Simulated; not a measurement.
Consider the redistribution: `B[CH]([AlH2])BN` + `BCB` → `BCBN` + `B[CH](B)[AlH2]`.

Computed with an electronic-structure code on PBE0-D4/def2-TZVP structures; ΔE is electronic, products minus reactants. CCSD(T)/CBS is the MP2 limit (def2-TZVPP, def2-QZVPP) plus CCSD(T) − MP2 in def2-TZVPP, frozen cores. One conformer a species, not always the lowest. Close contacts that the SMILES don't draw, and that count in the energies: H···Al 2.01 Å in `B[CH](B)[AlH2]`.

`B[CH]([AlH2])BN`:

Z-matrix (Å, degrees):
```
Al
C 1 2.019
B 1 2.623 2 34.9
B 1 2.291 2 41.2 3 113.9
H 1 1.586 2 114.9 3 -164.3
H 1 1.579 2 123.6 3 9.6
H 2 1.088 1 120.2 3 127.9
H 3 1.203 1 87.3 2 134.3
H 3 1.199 1 133.8 2 -98.2
N 4 1.386 1 152.0 2 119.5
H 4 1.251 1 62.2 2 -151.5
H 10 1.006 4 122.3 1 -105.4
H 10 1.005 4 123.6 1 76.0
```

`BCB`:

```xyz
9

B     1.249   -0.204    0.258
C    -0.034    0.629    0.006
B    -1.195   -0.334   -0.355
H     1.269   -1.012    1.142
H     2.223   -0.068   -0.423
H     0.090    1.473   -0.670
H    -0.310    0.956    1.025
H    -1.750   -0.272   -1.414
H    -1.541   -1.168    0.431
```

`BCBN`:

Cartesian coordinates in Å:
```
B 1.531 0.249 -0.581
C 0.292 -0.660 -0.677
B -0.493 -0.337 0.665
N -1.518 0.602 0.691
H 1.560 1.313 -1.135
H 2.464 -0.055 0.108
H -0.339 -0.455 -1.546
H 0.559 -1.720 -0.624
H -0.204 -0.874 1.697
H -2.034 0.824 1.524
H -1.821 1.113 -0.122
```

`B[CH](B)[AlH2]`:

```xyz
11

B    -0.620    0.389    1.322
C    -0.101   -0.755    0.471
B     1.263   -0.418   -0.048
Al   -0.542    0.235   -1.262
H    -1.338    0.170    2.253
H    -0.293    1.523    1.104
H    -0.373   -1.771    0.735
H     2.275   -1.044   -0.006
H     1.346    0.641   -0.710
H    -1.204    1.665   -1.279
H    -0.412   -0.633   -2.580
```

| species | MP2/CBS(def2) energy (Eh) |
| --- | --- |
| `B[CH]([AlH2])BN` | -389.12934 |
| `BCB` | -91.15383 |
| `BCBN` | -146.52271 |
| `B[CH](B)[AlH2]` | -333.76894 |

(1) Work out ΔE.

Largest T1 diagnostic among the species: 0.014.

Answers

(1) ΔE = (-146.52271) + (-333.76894) − (-389.12934) − (-91.15383) = -0.00848 Eh = -22.3 kJ/mol. CCSD(T)/CBS gives -22.7 kJ/mol.

In def2-TZVPP, CCSD(T) changes the Hartree–Fock value by −10.5 kJ/mol (the triples alone add −1.8 kJ/mol) and MP2 changes it by −10.0 kJ/mol.

Wall times of runs on species here (9 to 13 atoms): PBE0-D4/def2-TZVPP single point (4 runs), 1.9 to 5.5 s each on 2 to 4 threads; MP2/def2-QZVPP single point (4 runs), 12 to 40 s each on 2 to 4 threads; PBE0-D4/def2-TZVP relaxation (4 runs), 13 to 85 s each on 2 to 4 threads; PBE0-D4/def2-TZVP vibrational analysis (3 runs), 60 s to 3 min each on 2 threads; CCSD(T)/def2-TZVPP single point (4 runs), 20 s to 7.7 min each on 2 to 4 threads. They ran on AMD EPYC 7R43 or Arm Neoverse V1. The hosts were shared with other jobs. The program was a development build.
